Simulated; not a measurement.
All-electron atom: neutral oganesson in [Rn] 5f14 6d10 7p6 6f2 (a chosen configuration; the ground configuration is not known). All-electron calculation, Dirac Kohn-Sham, exchange-only LDA, spin-unpolarised, spherical densities, finite nucleus; open shells fill j = l - 1/2 first; Fermi nuclear charge, rms radius 6.14 fm (estimated from 0.836 A^(1/3) + 0.57 fm). Program: a radial shooting solver on a logarithmic mesh with Libxc functionals.

Unscreened Slater integrals over Kohn-Sham orbitals (cm^-1). Large and small components are both included.

integral          value
F0(6f5/2,6f5/2)   22179
F2(6f5/2,6f5/2)  8233.0
F4(6f5/2,6f5/2)  4866.8
F0(6f5/2,7p3/2)   34808
F2(6f5/2,7p3/2)   11574
G2(6f5/2,7p3/2)  8960.9
G4(6f5/2,7p3/2)  6006.5
F0(6f5/2,7p1/2)   36747
G2(6f5/2,7p1/2)  8226.6
F0(6f5/2,6d5/2)   38442
F2(6f5/2,6d5/2)  8127.8
F4(6f5/2,6d5/2)  4214.1
G1(6f5/2,6d5/2)  6716.2
G3(6f5/2,6d5/2)  4087.2
G5(6f5/2,6d5/2)  2894.4
F0(7p3/2,7p3/2)   75752
F2(7p3/2,7p3/2)   41713
F0(7p3/2,7p1/2)   84570
G2(7p3/2,7p1/2)   36356
F0(7p3/2,6d5/2)   91832
F2(7p3/2,6d5/2)   32100
G1(7p3/2,6d5/2)   11262
G3(7p3/2,6d5/2)  9977.3
F0(7p1/2,7p1/2)   99817
F0(7p1/2,6d5/2)  114970
G3(7p1/2,6d5/2)   27600
F0(6d5/2,6d5/2)  149200
F2(6d5/2,6d5/2)   80781
F4(6d5/2,6d5/2)   55115

The run behind this took 0.47 s of wall time on one thread (processor not recorded).
